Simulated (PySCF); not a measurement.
Ga(F)(OH)2(OH2) (FGaH4O3), SMILES O.[Ga]([OH])([OH])[F] (of its parts, which are bonded in the computed structure), neutral, multiplicity 1. The structure is a stationary point at ωB97X-D3(BJ)/def2-SVP. The structure was generated by enumeration; whether it is a known compound was not checked. One conformer was computed; it need not be the lowest.

Level of theory: PySCF with ωB97X-D3(BJ)/def2-SVP.

Harmonic wavenumbers (cm⁻¹): 98, 130, 166, 186, 224, 228, 274, 340, 354, 621, 650, 688, 722, 746, 804, 827, 1610, 3759, 3857, 3924, 3938. Rotational constants (GHz): 3.488, 3.119, 2.622; symmetry number 1.

Q: Work out the zero-point energy and the ideal-gas rigid-rotor harmonic-oscillator thermochemistry at 298.15 K and 1 atm.

A: ZPE = ½ Σ hcν = ½ × 24148 cm⁻¹ = 144.44 kJ/mol. H − E(el) = 169.03 kJ/mol. Entropy in J/(mol K): translation 170.44, rotation 112.23, vibration 87.72, total 370.40. G − E(el) = 58.60 kJ/mol. Cp = 124.06 J/(mol K). Modes under 150 cm⁻¹ make the vibrational entropy uncertain.
